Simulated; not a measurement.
Results of a calculation; reference values are marked as such.
In I, 49 electrons, occupied as [Kr] 4d10 5s1 5p1 4f1 (not the ground configuration).

Code: a radial shooting solver on a logarithmic mesh with Libxc functionals. Model: Dirac Kohn-Sham, PBE, spin-unpolarised, spherical densities, finite nucleus; open shells fill j = l - 1/2 first; Fermi nuclear charge, rms radius 4.6156 fm.

Energy parts (hartree):
total: -5882.67777
kinetic: 6181.01846
electron-nucleus: -14263.22892
Hartree: 2359.24774
exchange-correlation: -159.71505

Orbitals (lengths in bohr, moments of r in powers of bohr; r(90%) holds 90 % of the orbital's charge):
orbital,occ.,eigenvalue (hartree),<r^4>,r(90%)
1s1/2,2,-1019.514,3.718e-06,0.0534
2s1/2,2,-152.8326,0.0006502,0.199
2p1/2,2,-142.5447,0.0004205,0.178
2p3/2,4,-134.7951,0.0004910,0.185
3s1/2,2,-29.21672,0.02952,0.513
3p1/2,2,-25.06453,0.02883,0.511
3p3/2,4,-23.66476,0.03258,0.527
3d3/2,4,-16.32114,0.02837,0.509
3d5/2,6,-16.03437,0.02948,0.514
4s1/2,2,-4.65846,0.9936,1.23
4p1/2,2,-3.30282,1.349,1.33
4p3/2,4,-3.05855,1.544,1.37
4d3/2,4,-0.96465,5.005,1.83
4d5/2,6,-0.93280,5.313,1.85
5s1/2,1,-0.51641,73.42,3.62
5p1/2,1,-0.28292,190.9,4.60
5p3/2,0,-0.26640,219.7,4.77
4f5/2,1,-0.01585,138700,23.7
4f7/2,0,-0.01585,138700,23.7

The highest occupied level is 4f5/2 at -0.431 eV. The configuration is held as typed, so some empty levels lie below it. Summed over all electrons, <r^2> = 362.9 bohr^2, which gives a Langevin (diamagnetic) susceptibility term of -287 x 10^-6 cm^3/mol. The density falls to 0.001 e/bohr^3 at r = 4.23 bohr. The electron density at the nucleus is 1.747e+05 e/bohr^3.

Run on one thread of a shared host, so times are rough (Arm Neoverse N1): 0.22 s of CPU time, 0.22 s wall, 19 iterations on 2437 mesh points.
